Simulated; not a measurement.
Two structures, one formula

The two ends of one reaction step of C$_{7}$H$_{11}$O$_{2}$, doublet (PBE0-D4/def2-TZVP).

A:

C1  (-1.311, -0.244, -0.080)
C2  (-2.176, 0.478, -0.740)
C3  (-2.460, 1.858, -1.118)
C4  (-0.099, 0.315, 0.643)
C5  (-0.031, -0.193, 2.079)
C6  (1.143, -0.033, -0.146)
O7  (1.815, 0.757, -0.753)
O8  (1.401, -1.346, -0.110)
C9  (2.529, -1.767, -0.869)
H10  (-1.427, -1.326, -0.025)
H11  (-1.709, 2.549, -0.710)
H12  (-2.458, 1.975, -2.205)
H13  (-3.442, 2.175, -0.756)
H14  (-0.146, 1.404, 0.633)
H15  (-0.915, 0.134, 2.629)
H16  (0.855, 0.191, 2.591)
H17  (0.006, -1.283, 2.104)
H18  (2.594, -2.844, -0.735)
H19  (2.395, -1.520, -1.923)
H20  (3.437, -1.281, -0.508)
(Å)

B:

C1  (-2.046, -0.813, -0.506)
C2  (-1.938, 0.272, -1.010)
C3  (-1.791, 1.580, -1.617)
C4  (0.640, 0.654, 1.570)
C5  (0.279, -0.322, 2.614)
C6  (1.143, 0.321, 0.261)
O7  (1.347, 1.138, -0.615)
O8  (1.369, -0.996, 0.097)
C9  (1.781, -1.375, -1.207)
H10  (-2.138, -1.776, -0.065)
H11  (-0.756, 1.919, -1.528)
H12  (-2.055, 1.546, -2.677)
H13  (-2.442, 2.309, -1.129)
H14  (0.467, 1.712, 1.727)
H15  (-0.811, -0.461, 2.641)
H16  (0.571, 0.034, 3.606)
H17  (0.732, -1.296, 2.431)
H18  (1.951, -2.449, -1.167)
H19  (1.000, -1.142, -1.934)
H20  (2.696, -0.855, -1.493)
(Å)

Program: an electronic-structure code. Basis: def2-TZVPP. Cores are frozen in the correlated methods; orbitals are unrestricted. B3LYP uses VWN-RPA correlation.

Task: Which structure is lower at CCSD(T), and by how much? (To be estimated.)

Result: Computed: A, by 17.09 kcal/mol (electronic energy, against the other). By their contacts, A is C₇H₁₁O₂ ([CH3][C][CH][CH]([CH3])[C]([O])[O][CH3]) and B is a complex of C₄H₇O₂ ([CH3][CH][C]([O])[O][CH3]) + C₃H₄ (C#CC).

All methods give the same order:

```tsv
method	E(B) − E(A) (kcal/mol)
SPW92	24.19
PBE-D4	18.17
BLYP-D4	12.75
r2SCAN-D4	18.16
B97M-V	16.29
PBE0-D4	20.39
B3LYP-D4	14.70
r2SCAN0-D4	19.95
BHLYP-D4	16.65
CAM-B3LYP-D4	16.07
wB97X-V	18.49
wB97M-V	16.03
B2PLYP	14.40
PBE-QIDH	20.30
RPA on PBE	17.14
HF	16.08
MP2	12.82
CCSD	16.92
CCSD(T)	17.09
```

T1 diagnostic: at most 0.022. ⟨S²⟩ of the unrestricted Hartree–Fock references: 0.79 to 0.90 (a pure state has 0.75). The unrestricted reference is spin-contaminated, which hurts MP2 most.

Labels in which every atom is bracketed show which atoms are joined, not bond orders.

For scale, one of the runs: CCSD(T)/def2-TZVPP, 433 basis functions (an equivalent command: `dft run in.yaml --threads 11 --backend cuda`). The run took 83 s on 11 CPU threads and one NVIDIA H100 (shared host), with 2.8 GiB of host memory at its peak.
